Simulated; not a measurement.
Input (MP2/def2-TZVP):

Input:
```yaml
crystal:
  periodic: [false, false, false]
  atoms:
    - {symbol: Mg, position_ang: [0.00000000, 0.00000000, 0.00000000]}
    - {symbol: Cl, position_ang: [-0.00000000, -0.00000000, -2.17569806]}
    - {symbol: Cl, position_ang: [0.00000000, 0.00000000, 2.17569806]}
basis:
  gaussian:
    orbitals: def2-TZVP
magnetization: {spin_polarized: false}
correlation: {method: mp2, electrons: outside_noble_gas}
relax: {f_tol: 0.003, max_steps: 100}
```

Output:

```
WARN dft: RAYON_NUM_THREADS=1 ignored (pool sized by the plan → 1); use --threads N
Functional definition: HF
these checks for a lower state are left out or cut short: cluster_reference
integrals: 0.06 GiB planned
783 factors; integrals over basis functions are off by at most 2.7e-4 eV
mean field: 0.25 GiB planned
mean field evaluation 1: about -30442.8653 eV, gradient 1.9e1 eV
mean field evaluation 2: about -30442.9062 eV, gradient 1.9e1 eV
mean field evaluation 4: about -30444.0827 eV, gradient 1.1e0 eV
mean field evaluation 8: about -30444.0993 eV, gradient 1.2e-4 eV
mean field -30444.09926713 eV, -1118.8000123153 hartree, gradient 3.1e-6 eV, S^2 0.000000; 0 other end points of the search recorded, 0 dependent functions left out
15 core orbitals not correlated
reference -30444.09926713 eV, -1118.8000123153 hartree; 8, 8 occupied and 83, 83 virtual orbitals, 783 factors
densities: 0.20 GiB planned
second order -10.84899023 eV of doubles, -0.00000000 eV of singles
the calculation of the forces begins
mean field evaluation 16: about -30444.0993 eV, gradient 3.1e-6 eV
relax step   1: F+E_penalty+E_count = -30454.94825736 eV  Δ(F+E_penalty+E_count) = +0.000e0 eV  max|allowed force component| = 1.078e-1 eV/Å  Δτ_max = 0.0000 Å  (49 SCF iters, accepted)
these checks for a lower state are left out or cut short: starts, cluster_reference, orbital_swaps, neighbouring_geometries, increment
integrals: 0.06 GiB planned
783 factors; integrals over basis functions are off by at most 2.8e-4 eV
mean field: 0.25 GiB planned
mean field -30444.09890415 eV, -1118.7999989760 hartree, gradient 1.5e-6 eV, S^2 0.000000; 0 other end points of the search recorded, 0 dependent functions left out
15 core orbitals not correlated
reference -30444.09890415 eV, -1118.7999989760 hartree; 8, 8 occupied and 83, 83 virtual orbitals, 783 factors
densities: 0.20 GiB planned
second order -10.85014098 eV of doubles, -0.00000000 eV of singles
the calculation of the forces begins
relax step   2: F+E_penalty+E_count = -30454.94904512 eV  Δ(F+E_penalty+E_count) = -7.878e-4 eV  max|allowed force component| = 2.773e-2 eV/Å  Δτ_max = 0.0058 Å  (41 SCF iters, accepted)
these checks for a lower state are left out or cut short: starts, cluster_reference, orbital_swaps, neighbouring_geometries, increment
integrals: 0.06 GiB planned
783 factors; integrals over basis functions are off by at most 2.8e-4 eV
mean field: 0.25 GiB planned
mean field evaluation 32: about -30444.0986 eV, gradient 9.9e-7 eV
mean field -30444.09855863 eV, -1118.7999862784 hartree, gradient 9.4e-6 eV, S^2 0.000000; 0 other end points of the search recorded, 0 dependent functions left out
15 core orbitals not correlated
reference -30444.09855863 eV, -1118.7999862784 hartree; 8, 8 occupied and 83, 83 virtual orbitals, 783 factors
densities: 0.20 GiB planned
second order -10.85054323 eV of doubles, -0.00000000 eV of singles
the calculation of the forces begins
relax step   3: F+E_penalty+E_count = -30454.94910186 eV  Δ(F+E_penalty+E_count) = -5.673e-5 eV  max|allowed force component| = 2.826e-4 eV/Å  Δτ_max = 0.0020 Å  (36 SCF iters, accepted)
these checks for a lower state are left out or cut short: cluster_reference
integrals: 0.06 GiB planned
783 factors; integrals over basis functions are off by at most 2.8e-4 eV
mean field: 0.25 GiB planned
mean field -30444.09855863 eV, -1118.7999862784 hartree, gradient 9.4e-6 eV, S^2 0.000000; 1 other end points of the search recorded, 0 dependent functions left out
15 core orbitals not correlated
reference -30444.09855863 eV, -1118.7999862784 hartree; 8, 8 occupied and 83, 83 virtual orbitals, 783 factors
densities: 0.20 GiB planned
second order -10.85054323 eV of doubles, -0.00000000 eV of singles
the calculation of the forces begins
Total energy: -30454.94910186 eV, -1119.1987363873 hartree
Atom 0 at     0.000000    -0.000000     0.000000 Å, force    -0.000000    -0.000000     0.000000 eV/Å
Atom 1 at    -0.000000     0.000000    -2.183551 Å, force    -0.000000     0.000000    -0.000283 eV/Å
Atom 2 at    -0.000000     0.000000     2.183551 Å, force     0.000000     0.000000     0.000283 eV/Å
Dipole moment:    -0.000000    -0.000000     0.000000 e Å
Checks for a lower state left out: cluster_reference
```
